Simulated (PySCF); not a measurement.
Match each property card to its molecule.

Structures:
1. `C1C[SiH2]CCO1`
2. `Cc1ccc(F)cc1`
3. `[CH3][Al]1([CH3])[O]C=CC=[O]->1`
4. `[N]#[Cr]([F])([F])[F]`

Card P (geometry PBE0-D3(BJ)/def2-SVP):
* Rotational constants A, B, C: 4.290, 4.288, 3.367 GHz
* Static isotropic polarisability (PBE0/def2-SVPD): 36.2 au
* Strongest line among the 15 lowest singlet transitions (TDDFT PBE0/def2-SVPD): S12/S13 at 5.98 eV (207 nm, f = 0.012 summed over these states)
* Lowest singlet excitation (TDDFT PBE0/def2-SVPD): 3.38 eV (367 nm, f = 0.000)
* Lowest triplet excitation (Tamm–Dancoff) (TDA PBE0/def2-SVPD): 2.72 eV
* Dipole moment (PBE0/def2-SVPD): 0.24 D

Card Q (geometry PBE0-D3(BJ)/def2-SVP):
* Rotational constants A, B, C: 2.459, 1.310, 1.280 GHz
* Static isotropic polarisability (CAM-B3LYP/def2-SVPD): 90.2 au
* Dipole moment (CAM-B3LYP/def2-SVPD): 3.74 D
* Isotropic shieldings of nuclei other than C and H, by class (GIAO B3LYP/pcSseg-1 (pcSseg-2 on Al)): -1 (2 O), 402 (1 Al) ppm
* Lowest triplet excitation (Tamm–Dancoff) (TDA CAM-B3LYP/def2-SVPD): 2.89 eV
* HOMO energy (CAM-B3LYP/def2-SVPD): -8.31 eV

Card R (geometry PBE0-D3(BJ)/def2-SVP):
* Rotational constants A, B, C: 3.787, 3.139, 1.999 GHz
* Static isotropic polarisability (CAM-B3LYP/def2-SVPD): 76.1 au
* Vertical ionisation energy (ΔSCF CAM-B3LYP/def2-SVPD): 9.62 eV
* Isotropic shieldings of nuclei other than C and H, by class (GIAO KT3/pcSseg-2): 262 (1 O), 410 (1 Si) ppm
* Core binding energies (ΔSCF SCAN, pcX-2 on the ionised atom, pcseg-1 elsewhere, spin-free X2C, 2p3/2 from a spin–orbit splitting computed afterwards within the 2p shell): Si2p3/2 106.3, C1s 290.0 (×2), C1s 292.0 (×2), O1s 538.0, Si1s 1846.0 eV
* Lowest triplet excitation (Tamm–Dancoff) (TDA CAM-B3LYP/def2-SVPD): 6.89 eV

Card S (geometry PBE0-D3(BJ)/def2-SVP):
- Rotational constants A, B, C: 5.526, 1.431, 1.145 GHz
- Static isotropic polarisability (CAM-B3LYP/def2-SVPD): 80.5 au
- Vertical ionisation energy (ΔSCF CAM-B3LYP/def2-SVPD): 8.88 eV
- Dipole moment (CAM-B3LYP/def2-SVPD): 1.97 D
- Lowest triplet excitation (Tamm–Dancoff) (TDA CAM-B3LYP/def2-SVPD): 4.03 eV
- Lowest singlet excitation (TDDFT CAM-B3LYP/def2-SVPD): 5.27 eV (235 nm, f = 0.020)
- Isotropic shieldings of nuclei other than C and H, by class (GIAO HF/pcSseg-1): 347 (1 F) ppm

All species are isolated and taken at one optimised geometry, non-relativistic unless stated; the electronic structure was computed with PySCF and density fitting. NMR classes are plain means over equivalent atoms (diastereotopic ones count apart unless rotation or inversion swaps them), as if these changed places fast.

**Question.** Which card belongs to which structure?

**Answer.** P = 4, Q = 3, R = 1, S = 2. What ties each card to its structure:
- 1 (card R), C4H10OSi, monoisotopic mass 102.1 u, 6 heavy atoms: core lines of C, O and Si; an asymmetric top with C = 1.999 GHz; polarisability 76.1 au for 56 electrons.
- 2 (card S), C7H7F, monoisotopic mass 110.1 u, 8 heavy atoms: an asymmetric top with C = 1.145 GHz, the lowest such constant on the cards; polarisability 80.5 au for 58 electrons; dipole 1.97 D.
- 3 (card Q), C5H9AlO2, monoisotopic mass 128.0 u, 8 heavy atoms: a nearly prolate symmetric top with C = 1.280 GHz; polarisability 90.2 au for 68 electrons; dipole 3.74 D.
- 4 (card P), CrF3N, monoisotopic mass 122.9 u, 5 heavy atoms: an oblate symmetric top (constants that symmetry makes equal differ by optimisation noise) with C = 3.367 GHz, the highest such constant on the cards; polarisability 36.2 au for 58 electrons; dipole 0.24 D.

Cost: 12 timed runs behind this (inputs of 5 to 17 atoms) took 13 s to 5.1 min of wall time each (median 79 s), on one thread of Arm Neoverse N1 or Arm Neoverse V1 (where recorded). Among them: TDDFT PBE0/def2-SVPD (5 atoms), 13 s; HF/pcSseg-1 NMR shielding (15 atoms), 15 s; B3LYP/pcSseg-1 Al:pcSseg-2 NMR shielding (17 atoms), 27 s; PBE0-D3(BJ)/def2-SVP geometry optimisation (4 runs, 5 to 17 atoms), 24 s to 2.2 min each; KT3/pcSseg-2 NMR shielding (16 atoms), 2.4 min; TDDFT CAM-B3LYP/def2-SVPD (3 runs, 15 to 17 atoms), 91 s to 5.1 min each. This isn't a like-for-like benchmark. Some hosts were shared, so the times are rough.
